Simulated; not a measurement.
In2+, 47 electrons, occupied as [Kr] 4d9.5 5s1 5p0.5 (fractional occupations, a model configuration). All-electron calculation, Dirac Kohn-Sham, exchange-only PBE, spin-unpolarised, spherical densities, finite nucleus; open shells are shared between the two j in proportion to 2j + 1; Fermi nuclear charge, rms radius 4.6156 fm. Program: a radial shooting solver on a logarithmic mesh with Libxc functionals.

X-ray form factor f0, the Fourier transform of the density (f0(0) = 47):

sin(theta)/lambda (1/angstrom)  f0 (electrons)
0.05                                    46.364
0.1                                     44.637
0.15                                    42.220
0.2                                     39.496
0.25                                    36.721
0.3                                     34.041
0.4                                     29.268
0.5                                     25.464
0.6                                     22.586
0.8                                     18.734
1                                       16.031
1.25                                    13.086
1.5                                     10.515
2                                        7.121

The calculation behind this needed 0.15 s on one thread (processor not recorded).
